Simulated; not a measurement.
An input meant for Ga(NH2tBu)Me3 (C₇H₂₀GaN) (charge 0, singlet).

```yaml
crystal:
  periodic: [false, false, false]
  atoms:
    - {symbol: Ga, position_ang: [-0.364129, -0.538024, -1.621997]}
    - {symbol: N, position_ang: [-0.329696, -0.542348, 0.591215]}
    - {symbol: C, position_ang: [0.310256, 0.450295, 1.511780]}
    - {symbol: C, position_ang: [0.023412, 0.055307, 2.971212]}
    - {symbol: C, position_ang: [1.820757, 0.440185, 1.246062]}
    - {symbol: C, position_ang: [-0.282307, 1.831841, 1.207851]}
    - {symbol: H, position_ang: [-1.336302, -0.602418, 0.808549]}
    - {symbol: H, position_ang: [0.039362, -1.482781, 0.799149]}
    - {symbol: H, position_ang: [-1.067679, 0.042431, 3.175937]}
    - {symbol: H, position_ang: [0.488399, 0.773884, 3.675760]}
    - {symbol: H, position_ang: [0.430435, -0.951664, 3.200931]}
    - {symbol: H, position_ang: [2.254033, -0.565606, 1.427223]}
    - {symbol: H, position_ang: [2.043558, 0.723157, 0.200271]}
    - {symbol: H, position_ang: [2.331237, 1.153535, 1.922183]}
    - {symbol: H, position_ang: [-0.074141, 2.133650, 0.164074]}
    - {symbol: H, position_ang: [-1.382949, 1.837560, 1.349704]}
    - {symbol: H, position_ang: [0.150405, 2.590799, 1.888575]}
    - {symbol: C, position_ang: [1.568470, -0.599514, -2.153450]}
    - {symbol: H, position_ang: [2.155624, -1.325410, -1.552518]}
    - {symbol: H, position_ang: [2.073549, 0.386824, -2.089988]}
    - {symbol: H, position_ang: [1.639595, -0.929551, -3.212026]}
    - {symbol: C, position_ang: [-1.440357, 1.095421, -2.067191]}
    - {symbol: H, position_ang: [-1.842517, 0.993665, -3.097896]}
    - {symbol: H, position_ang: [-0.847713, 2.033379, -2.043133]}
    - {symbol: H, position_ang: [-2.315103, 1.227680, -1.395748]}
    - {symbol: C, position_ang: [-1.357823, -2.288603, -1.698876]}
    - {symbol: H, position_ang: [-2.348239, -2.247346, -1.195846]}
    - {symbol: H, position_ang: [-0.785776, -3.132009, -1.255006]}
    - {symbol: H, position_ang: [-1.554351, -2.564312, -2.756810]}
basis:
  gaussian: {orbitals: def2-SVPD, final_grid: {core_spheres: 5, valence_spheres: 4, degree: 11}}
magnetization: {spin_polarized: true, initial_magnetization: 6}
hamiltonian: {xc: {name: HF}}
scf: {lower_state_search: off}
output: {forces: true}
```

```sh
$ dft run in.yaml --threads 4 --pin off --events-out ev --progress --plain --max-ram 6963MiB
```

Shortened log:

```
Functional definition: HF
3549 factors; integrals over basis functions are off by at most 1.3e-3 eV
mean field evaluation 1: about -61304.3090 eV, gradient 3.1e1 eV
mean field evaluation 2: about -61304.3154 eV, gradient 3.1e1 eV
mean field evaluation 4: about -61312.1024 eV, gradient 6.8e0 eV
mean field evaluation 8: about -61313.4776 eV, gradient 1.0e0 eV
mean field evaluation 16: about -61313.6262 eV, gradient 1.1e-1 eV
mean field evaluation 32: about -61313.7387 eV, gradient 2.2e-6 eV
mean field -61313.73873244 eV, -2253.2383384725 hartree, gradient 2.2e-6 eV, S^2 12.056402; 0 other end points of the search recorded, 0 dependent functions left out
reference -61313.73873244 eV, -2253.2383384725 hartree; 53, 47 occupied and 305, 311 virtual orbitals, 3549 factors
Total energy: -61313.73873244 eV, -2253.2383384725 hartree
Atom 0 at    -0.364129    -0.538024    -1.621997 Å, force     0.187757     0.791540    -2.675123 eV/Å
Atom 1 at    -0.329696    -0.542348     0.591215 Å, force     0.731867    -1.537402     8.467760 eV/Å
Atom 2 at     0.310256     0.450295     1.511780 Å, force     0.971056     1.319948    -1.089307 eV/Å
Atom 3 at     0.023412     0.055307     2.971212 Å, force    -0.767790    -0.931359     0.550803 eV/Å
Atom 4 at     1.820757     0.440185     1.246062 Å, force     0.735203    -0.031711    -0.110598 eV/Å
Atom 5 at    -0.282307     1.831841     1.207851 Å, force    -0.481120     0.750016    -0.115874 eV/Å
Atom 6 at    -1.336302    -0.602418     0.808549 Å, force    -1.854039     0.013082    -0.787101 eV/Å
Atom 7 at     0.039362    -1.482781     0.799149 Å, force     0.101675     0.152416    -0.918885 eV/Å
Atom 8 at    -1.067679     0.042431     3.175937 Å, force     0.738476    -0.079198    -0.165131 eV/Å
Atom 9 at     0.488399     0.773884     3.675760 Å, force    -0.108114    -0.247242    -0.732152 eV/Å
Atom 10 at     0.430435    -0.951664     3.200931 Å, force    -0.296494     0.608717    -0.102088 eV/Å
Atom 11 at     2.254033    -0.565606     1.427223 Å, force    -0.254679     0.575203    -0.065793 eV/Å
Atom 12 at     2.043558     0.723157     0.200271 Å, force    -0.134622    -0.101224     0.814429 eV/Å
Atom 13 at     2.331237     1.153535     1.922183 Å, force    -0.342992    -0.390123    -0.370756 eV/Å
Atom 14 at    -0.074141     2.133650     0.164074 Å, force    -0.001219    -0.174599     0.785807 eV/Å
Atom 15 at    -1.382949     1.837560     1.349704 Å, force     0.713818    -0.080414    -0.027389 eV/Å
Atom 16 at     0.150405     2.590799     1.888575 Å, force    -0.170608    -0.486138    -0.363833 eV/Å
Atom 17 at     1.568470    -0.599514    -2.153450 Å, force     6.917092    -1.134967    -3.273081 eV/Å
Atom 18 at     2.155624    -1.325410    -1.552518 Å, force    -0.929568     0.147734     0.420986 eV/Å
Atom 19 at     2.073549     0.386824    -2.089988 Å, force    -1.344995    -0.223192     0.380472 eV/Å
Atom 20 at     1.639595    -0.929551    -3.212026 Å, force    -0.779997     0.112541     0.533042 eV/Å
Atom 21 at    -1.440357     1.095421    -2.067191 Å, force    -4.748476     5.313974    -2.485404 eV/Å
Atom 22 at    -1.842517     0.993665    -3.097896 Å, force     0.605468    -0.654424     0.563225 eV/Å
Atom 23 at    -0.847713     2.033379    -2.043133 Å, force     0.541479    -1.341629     0.263772 eV/Å
Atom 24 at    -2.315103     1.227680    -1.395748 Å, force     0.784394    -0.821432     0.302451 eV/Å
Atom 25 at    -1.357823    -2.288603    -1.698876 Å, force    -2.613553    -4.397749    -0.562661 eV/Å
Atom 26 at    -2.348239    -2.247346    -1.195846 Å, force     0.885001     0.814076     0.152758 eV/Å
Atom 27 at    -0.785776    -3.132009    -1.255006 Å, force     0.238629     1.022446     0.097504 eV/Å
Atom 28 at    -1.554351    -2.564312    -2.756810 Å, force     0.676348     1.011108     0.512166 eV/Å
Dipole moment:     0.746514     0.274439     0.943370 e Å
Checks for a lower state left out: stability, starts, cluster_reference, orbital_swaps, neighbouring_geometries, increment
```

(1) What is wrong with this run?

Answers

(1) The spin is set far too high (6 unpaired electrons typed, 0 in the singlet as meant). The calculation finished and met its thresholds. The result belongs to that input, not to the species as meant.

Cost: the calculation behind this (29 atoms in its input) took 54 s on 4 threads of Arm Neoverse V2. The host was shared with other jobs. The program was a development build.
